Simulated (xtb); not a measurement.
xtb input (GFN2-xTB):

```bash
xtb mol.xyz --gfn 2 --ohess tight --chrg 0 --uhf 0
```
mol.xyz:
```
13

N      2.43717945     0.49947647     0.14097841
Si     1.40323512    -0.85060265    -0.05399279
O     -0.16421522    -0.53384383    -0.45050589
Si    -1.60662340    -0.08117037     0.06887220
N     -1.93561313     1.60943272     0.18622171
H      2.83798005     0.94822535    -0.65969668
H      2.51468808     1.07280532     0.95949839
H      1.90687028    -1.68710609    -1.13526435
H      1.40512461    -1.50825587     1.30282563
H     -2.59998682    -0.56621153    -1.00742061
H     -1.87147286    -0.62595072     1.32307595
H     -1.57665109     2.09198224     1.03090802
H     -1.94446898     2.26734364    -0.61485664
```

Output:

```
           -------------------------------------------------
          |                Calculation Setup                |
           -------------------------------------------------

           -------------------------------------------------
          |                 G F N 2 - x T B                 |
           -------------------------------------------------

        Reference                      10.1021/acs.jctc.8b01176
      * Hamiltonian:
        H0-scaling (s, p, d)           1.850000    2.230000    2.230000
        zeta-weighting                 0.500000
      * Dispersion:
        s8                             2.700000
        a1                             0.520000
        a2                             5.000000
        s9                             5.000000
      * Repulsion:
        kExp                           1.500000    1.000000
        rExp                           1.000000
      * Coulomb:
        alpha                          2.000000
        third order                    shell-resolved
        anisotropic                    true
        a3                             3.000000
        a5                             4.000000
        cn-shift                       1.200000
        cn-exp                         4.000000
        max-rad                        5.000000

          ...................................................
          :                      SETUP                      :
          :.................................................:
          :  # basis functions                  40          :
          :  # atomic orbitals                  38          :
          :  # shells                           20          :
          :  # electrons                        32          :
          :  max. iterations                   250          :
          :  Hamiltonian                  GFN2-xTB          :
          :  restarted?                      false          :
          :  GBSA solvation                  false          :
          :  PC potential                    false          :
          :  electronic temp.          300.0000000     K    :
          :  accuracy                    1.0000000          :
          :  -> integral cutoff          0.2500000E+02      :
          :  -> integral neglect         0.1000000E-07      :
          :  -> SCF convergence          0.1000000E-05 Eh   :
          :  -> wf. convergence          0.1000000E-03 e    :
          :  Broyden damping             0.4000000          :
          :  net charge                          0          :
          :  unpaired electrons                  0          :
          ...................................................

 iter      E             dE          RMSdq      gap      omega  full diag
   1    -17.6674068 -0.176674E+02  0.677E+00    5.50       0.0  T
   2    -17.7428359 -0.754291E-01  0.361E+00    5.73       1.0  T
   3    -17.7481925 -0.535662E-02  0.207E+00    5.96       1.0  T
   4    -17.7483100 -0.117549E-03  0.805E-01    5.78       1.0  T
   5    -17.7483391 -0.290063E-04  0.396E-01    5.87       1.0  T
   6    -17.7485752 -0.236177E-03  0.138E-01    5.80       1.0  T
[...]
   7 N   14 Si          2     1.7207379     1.7207563     1.7207195
   8 O   14 Si          2     1.6229966     1.6230110     1.6229822

           -------------------------------------------------
          |               Frequency Printout                |
           -------------------------------------------------
 projected vibrational frequencies (cm⁻¹)
eigval :       -0.00    -0.00    -0.00     0.00     0.00     0.00
eigval :      -20.84    26.75    34.91   149.69   154.07   200.80
eigval :      249.67   431.72   452.34   501.33   512.16   539.17
eigval :      634.76   650.68   740.62   746.97   749.10   784.57
eigval :      805.18   815.73   886.63   918.49  1091.30  1527.87
eigval :     1530.77  2272.41  2281.79  2284.67  2292.92  3479.04
eigval :     3480.89  3513.66  3514.45
 reduced masses (amu)
   1: 12.25   2: 20.76   3: 20.27   4: 20.89   5: 18.60   6: 17.43   7: 12.25   8: 13.20
   9: 13.45  10:  2.20  11:  1.92  12: 16.97  13: 14.37  14:  4.71  15:  7.67  16:  5.28
  17:  5.44  18: 19.93  19:  1.51  20:  2.05  21:  2.38  22:  2.98  23:  2.15  24:  4.36
  25:  4.25  26:  4.38  27: 17.33  28: 18.39  29: 17.92  30:  2.38  31:  2.42  32:  2.13
  33:  2.20  34:  1.51  35:  1.53  36:  1.54  37:  1.54  38:  2.11  39:  2.11
 IR intensities (km·mol⁻¹)
   1:  1.41   2:  0.40   3:  0.27   4:  0.22   5:  0.18   6:  0.26   7:  0.00   8:  0.20
   9:  0.18  10:  0.19  11: 41.03  12:  0.08  13: 33.12  14:505.73  15: 17.79  16:  0.07
  17:144.12  18: 10.60  19:  0.97  20: 29.05  21:184.19  22:498.76  23:332.22  24: 19.90
  25:  0.24  26:237.87  27: 43.55  28:293.63  29:779.97  30:  6.09  31: 86.37  32:  7.51
Molecule has no symmetry elements
It seems to be the C1 point group
  33:845.85  34:116.92  35:241.09  36:  4.91  37:  0.52  38:  1.07  39:  3.35
 Raman intensities (Ä⁴*amu⁻¹)
   1:  0.00   2:  0.00   3:  0.00   4:  0.00   5:  0.00   6:  0.00   7:  0.00   8:  0.00
   9:  0.00  10:  0.00  11:  0.00  12:  0.00  13:  0.00  14:  0.00  15:  0.00  16:  0.00
  17:  0.00  18:  0.00  19:  0.00  20:  0.00  21:  0.00  22:  0.00  23:  0.00  24:  0.00
  25:  0.00  26:  0.00  27:  0.00  28:  0.00  29:  0.00  30:  0.00  31:  0.00  32:  0.00
  33:  0.00  34:  0.00  35:  0.00  36:  0.00  37:  0.00  38:  0.00  39:  0.00
 output can be read by thermo (or use thermo option).
 writing <g98.out> molden fake output.
 recommended (thermochemical) frequency scaling factor: 1.0
           -------------------------------------------------
          |             Thermodynamic Functions             |
           -------------------------------------------------

c1  symmetry found (for desy threshold:  0.10E+00) used in thermo

          ...................................................
          :                      SETUP                      :
          :.................................................:
          :  # frequencies                          32      :
          :  # imaginary freq.                       1      :
          :  linear?                             false      :
          :  only rotor calc.                    false      :
          :  symmetry                               c1      :
          :  rotational number                       1      :
          :  scaling factor                  1.0000000      :
          :  rotor cutoff                   50.0000000 cm⁻¹ :
          :  imag. cutoff                  -20.0000000 cm⁻¹ :
          :.................................................:

    mode    ω/cm⁻¹     T·S(HO)/kcal·mol⁻¹    T·S(FR)/kcal·mol⁻¹   T·S(vib)
   ------------------------------------------------------------------------
       1     26.75    -1.80587 (  7.57%)    -1.24116 ( 92.43%)    -1.28392
       2     34.91    -1.64844 ( 19.20%)    -1.16246 ( 80.80%)    -1.25576
       3    149.69    -0.79791 ( 98.77%)    -0.73159 (  1.23%)    -0.79710
       4    154.07    -0.78157 ( 98.90%)    -0.72305 (  1.10%)    -0.78092
       5    200.80    -0.63379 ( 99.62%)    -0.64460 (  0.38%)    -0.63383
       6    249.67    -0.51667 ( 99.84%)    -0.58009 (  0.16%)    -0.51677
   ------------------------------------------------------------------------

   temp. (K)  partition function   enthalpy   heat capacity  entropy
                                   cal/mol     cal/K/mol   cal/K/mol   J/K/mol
 298.15  VIB   993.                 3886.772     23.516     23.679
         ROT  0.247E+06              888.752      2.981     27.659
         INT  0.246E+09             4775.524     26.497     51.337
         TR   0.109E+28             1481.254      4.968     39.936
         TOT                        6256.7778    31.4655    91.2734   381.8878

       T/K    H(0)-H(T)+PV         H(T)/Eh          T*S/Eh         G(T)/Eh
   ------------------------------------------------------------------------
    298.15    0.997081E-02    0.971223E-01    0.433669E-01    0.537554E-01
   ------------------------------------------------------------------------

         :::::::::::::::::::::::::::::::::::::::::::::::::::::
         ::                  THERMODYNAMIC                  ::
         :::::::::::::::::::::::::::::::::::::::::::::::::::::
         :: total free energy         -17.535121930719 Eh   ::
         ::.................................................::
         :: total energy              -17.588877283040 Eh   ::
         :: zero point energy           0.087151465614 Eh   ::
         :: G(RRHO) w/o ZPVE           -0.033396113293 Eh   ::
         :: G(RRHO) contrib.            0.053755352321 Eh   ::
         :::::::::::::::::::::::::::::::::::::::::::::::::::::
imag cut-off (cm-1) :    5.00
 found            1  significant imaginary frequency
 writing imag mode distorted coords to xtbhess.xyz
 for further optimization.

optimized geometry written to: xtbopt.xyz

           -------------------------------------------------
Note: The following floating-point exceptions are signalling: IEEE_UNDERFLOW_FLAG IEEE_DENORMAL
normal termination of xtb
          | TOTAL ENERGY              -17.588877283040 Eh   |
          | TOTAL ENTHALPY            -17.491755007351 Eh   |
          | TOTAL FREE ENERGY         -17.535121930719 Eh   |
          | GRADIENT NORM               0.000156376071 Eh/α |
          | HOMO-LUMO GAP               5.993073399948 eV   |
           -------------------------------------------------

------------------------------------------------------------------------
------------------------------------------------------------------------
 total:
 SCF:
 ANC optimizer:
 analytical hessian:
```
